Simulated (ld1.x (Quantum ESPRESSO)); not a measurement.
Cutoff test, nickel (Ni), TM semilocal

```
Element                 : Ni (Z = 28)
Generator               : ld1.x (Quantum ESPRESSO) 7.5
Type                    : norm-conserving Troullier–Martins (semilocal form)
Functional              : PBE
Relativity              : scalar-relativistic
Frozen core             : [Ar]
Valence charge          : 10
Reference configuration : 3d8 4s2 4p0
Partial waves           : 4s (bound): rc 1.80 bohr; 4p (bound, empty): rc 2.50 bohr; 3d (bound): rc 1.15 bohr; 4f channel at 0.4 Ry: rc 2.65 bohr
Local potential         : the f channel
Core correction         : none
```

The pseudo-atom Hamiltonian at the reference potential is diagonalised in spherical Bessel functions j_l(qr) that vanish at 20 bohr, with q² up to the cutoff. All-electron valence levels (Ry): 4s -0.4147, 4p -0.0900, 3d -0.6522.

How do the lowest levels (Ry) of each channel move with the cutoff, and are there ghosts?

```json
{"cutoff (Ry)": "8", "s #1": "-0.4089", "p #1": "-0.0893", "p #2": "0.0493", "d #1": "0.0106", "d #2": "0.1264", "f #1": "0.1130", "Σ f·Δε (mRy)": "5317.1"}
{"cutoff (Ry)": "18", "s #1": "-0.4126", "p #1": "-0.0900", "p #2": "0.0492", "d #1": "0.0104", "d #2": "0.1250", "f #1": "0.1130", "Σ f·Δε (mRy)": "5308.3"}
{"cutoff (Ry)": "35", "s #1": "-0.4145", "p #1": "-0.0900", "p #2": "0.0492", "d #1": "0.0102", "d #2": "0.1224", "f #1": "0.1130", "Σ f·Δε (mRy)": "5302.4"}
{"cutoff (Ry)": "55", "s #1": "-0.4147", "p #1": "-0.0900", "p #2": "0.0492", "d #1": "0.0086", "d #2": "0.0989", "f #1": "0.1130", "Σ f·Δε (mRy)": "5289.3"}
{"cutoff (Ry)": "90", "s #1": "-0.4147", "p #1": "-0.0900", "p #2": "0.0492", "d #1": "-0.3948", "d #2": "0.0118", "f #1": "0.1130", "Σ f·Δε (mRy)": "2062.5"}
{"cutoff (Ry)": "140", "s #1": "-0.4147", "p #1": "-0.0900", "p #2": "0.0492", "d #1": "-0.6419", "d #2": "0.0115", "f #1": "0.1130", "Σ f·Δε (mRy)": "85.7"}
{"cutoff (Ry)": "230", "s #1": "-0.4147", "p #1": "-0.0900", "p #2": "0.0492", "d #1": "-0.6524", "d #2": "0.0115", "f #1": "0.1130", "Σ f·Δε (mRy)": "1.7"}
{"cutoff (Ry)": "400", "s #1": "-0.4147", "p #1": "-0.0900", "p #2": "0.0492", "d #1": "-0.6526", "d #2": "0.0115", "f #1": "0.1130", "Σ f·Δε (mRy)": "0.0"}
```

Result: no extra level below or beside the all-electron valence levels (s, p, d, f tested); the semilocal form is local in each channel, so this says nothing of the separable form that plane-wave codes build from it; 10 mRy is reached at 180 Ry and 1 mRy at 300 Ry.

The run behind this took 1.9 s of wall time on one thread (processor not recorded).
